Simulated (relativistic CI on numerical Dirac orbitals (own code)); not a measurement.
## Rf2+: q coefficients and field-shift factors

These numbers are calculated, not measured: Dirac-Coulomb-Breit CI, orbitals from a KLI potential per configuration, valence Slater integrals scaled by 0.85, P86 correlation energy added to each configuration, derivatives by finite differences, QED left out (own radial code, finite nucleus).

Configuration list (outside the closed core [Rn] 5f14): 7s2, 7s.6d, 6d2, 7s.7p, 6d.7p, 7p2, 7s.7d, 6d.7d. Levels of other configurations are missing.

With x = (α/α₀)² − 1 an excitation energy changes as ω = ω₀ + qx; K = 2q/ω₀ is the relative enhancement. Terms are leading LS components, so labels can repeat. The field-shift factor is F = δν/δ⟨r²⟩ for the transition from the lowest level.

Lowest level 7s2 1S_0.

| Level | ω₀ (cm⁻¹) | q (cm⁻¹) | K | F (GHz/fm²) |
| --- | --- | --- | --- | --- |
| 7s.6d 3D_1 | 6839.5 | 63450 | 18.6 | -342 |
| 7s.6d 3D_2 | 7972.7 | 65780 | 16.5 | -353 |
| 7s.6d 3D_3 | 13068.5 | 65670 | 10.1 | -325 |
| 7s.6d 1D_2 | 15089.6 | 89420 | 11.9 | -462 |
| 6d2 3F_2 | 20097.1 | 121800 | 12.1 | -646 |
| 6d2 3F_3 | 23511.2 | 132400 | 11.3 | -690 |
| 6d2 3F_4 | 27480.0 | 133700 | 9.73 | -684 |
| 6d2 3P_0 | 27695.6 | 127300 | 9.19 | -692 |
| 6d2 3P_1 | 30590.4 | 131400 | 8.59 | -688 |
| 6d2 3P_2 | 31329.5 | 126800 | 8.09 | -666 |
| 6d2 1G_4 | 35296.0 | 133100 | 7.54 | -682 |
| 7s.7p 3P°_0 | 36509.5 | 17200 | 0.942 | -269 |
| 6d2 1D_2 | 38265.4 | 127400 | 6.66 | -646 |

Correlation outside the listed configurations is missing or only estimated: errors of thousands of cm⁻¹ between configurations and terms are usual at this charge. Rates and lifetimes follow the computed energies and can be off by large factors. The fine structure of a lone outer electron comes out too small, for d and f at times inverted, and misplaced configurations move strength between like terms.
